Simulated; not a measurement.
`BN([SiH3])[SiH2]C` + `C[SeH]` → `C[SiH2][Se]C` + `BN[SiH3]` at 400 K and 1 bar (ligand exchange at the Si–N bond).

Program: an electronic-structure code. Geometries: PBE0-D4/def2-TZVP. ΔE: electronic, gas phase. CBS: MP2 limit from def2 TZ/QZ plus the TZ coupled-cluster correction, frozen cores. For Se outer-core shells are correlated without core-valence functions, which leaves a few kJ/mol of doubt a bond. Scalar relativity is left out up to krypton. One conformer a species, not always the lowest.

```tsv
species	CCSD(T)/CBS energy (Eh)	H − E (kJ/mol)	S (J/(mol·K))
`BN([SiH3])[SiH2]C`	-701.80462	324.1	427.2
`C[SeH]`	-2441.15625	135.4	284.5
`C[SiH2][Se]C`	-2770.73796	276.4	401.4
`BN[SiH3]`	-372.22946	191.4	318.7
```

H − E and S are ideal-gas, rigid-rotor, harmonic terms from PBE0-D4/def2-TZVP, for one conformer and one mirror image of each species. 1 Eh = 2625.50 kJ/mol, R = 8.31446 J/(mol·K).

Problem. By hand: ΔE, ΔH, ΔS and ΔG.

Solution. ΔE = (-2770.73796) + (-372.22946) − (-701.80462) − (-2441.15625) = -0.00655 Eh = -17.2 kJ/mol. Δ(H − E) = 276.4 + 191.4 − 324.1 − 135.4 = 8.3, so ΔH = -8.9 kJ/mol. ΔS = 401.4 + 318.7 − 427.2 − 284.5 = 8.4 J/(mol·K). ΔG = -8.9 − 400 × (8.4)/1000 = -12.3 kJ/mol.

Problem. By hand: the equilibrium constant, and the temperature at which ΔG would vanish if ΔH and ΔS stayed fixed.

Solution. log₁₀ K = −ΔG/(RT ln 10) = 1.6. ΔH and −TΔS have one sign here, so there is no such temperature.

TΔS isn't small against ΔH here. A doubt of 5 kJ/mol in ΔE shifts log₁₀ K by 0.7 here. Other conformers and mirror images would add mixing entropy, several J/(mol·K) or more a flexible species. Modes under 60 cm⁻¹, often nearly free rotors, make the harmonic entropy too high. These are equilibria of isolated gas molecules and say nothing of rates. Largest T1 diagnostic: 0.012 (customary marks: 0.02 for closed shells, 0.045 for open ones).

ΔS is within the doubt of such terms, so its sign, and with it that verdict, could turn.

Wall times of runs on species here (6 to 15 atoms): PBE0-D4/def2-TZVP relaxation (4 runs), 9 to 18 s each on 2 to 4 threads, plus one NVIDIA H100 GPU for one of the runs; PBE0-D4/def2-TZVP vibrational analysis (4 runs), 32 s to 2.3 min each on 2 to 4 threads, plus one NVIDIA H100 GPU for one of the runs. They ran on AMD EPYC 7R13 or Arm Neoverse V2 (where recorded). Some hosts and some GPUs were shared, and the program was a development build.
